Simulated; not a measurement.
Consider the formal exchange of groups at a Zn–O bond: `CC(C)(C)[O][Zn][F]` + `C#C` → `C#[C][Zn][F]` + `CC(C)(C)O`.

Computed with an electronic-structure code on PBE0-D4/def2-TZVP structures; ΔE is electronic, products minus reactants. CCSD(T)/CBS adds triple-zeta CCSD(T) − MP2 to the extrapolated MP2 energy (def2 sets, frozen cores). This one scheme is used for every species. Functionals use def2-TZVPP. B3LYP here is the variant with VWN-RPA as its local correlation; programs differ in this. Scalar relativity is left out up to krypton. Each species was taken in one conformer, which may not be the lowest.

```csv
level,ΔE (kcal/mol),difference from CCSD(T)/CBS
BLYP-D4,-2.8,0.6
B3LYP-D4,-4.1,-0.7
r2SCANh-D4,-5.1,-1.7
PBE,-5.9,-2.5
B3LYP,-5.6,-2.2
r2SCAN0,-6.2,-2.8
BHLYP,-6.3,-2.9
HF/def2-SVP,-4.8,-1.4
SCS-MP2/def2-TZVPP,-5.4,-2.0
CCSD(T)/def2-TZVPP,-5.4,-2.0
CCSD(T)/CBS,-3.4,0
```

Largest T1 diagnostic among the species: 0.017.

From PBE to PBE0 (25 % exact exchange), in def2-TZVPP and without D4, ΔE moves by −1.1 kcal/mol. At CCSD(T), def2-SVP lies +1.0 kcal/mol from the extrapolated value and def2-TZVPP −2.0 kcal/mol. Leaving LDA and LC-ωPBE aside and taking each functional with its dispersion term where it has one, the values, not all of them listed here, spread over 3.7 kcal/mol, from PBE-QIDH to BLYP-D4. LDA lies +0.9 kcal/mol from PBE without D4.

CCSD(T)/CBS has its own doubt, a few kJ/mol, so smaller differences from it don't rank the levels.

Wall times of runs on species here (4 to 16 atoms): BLYP-D4/def2-TZVPP single point (4 runs), 0.35 to 4.4 s each on 2 to 4 threads, plus one NVIDIA H100 GPU for one of the runs; CCSD(T)/def2-TZVPP single point (2 runs), 1.1 s to 17 min each on 2 to 4 threads. The processor was Arm Neoverse V1 (where recorded). Some hosts and some GPUs were shared, and the program was a development build.
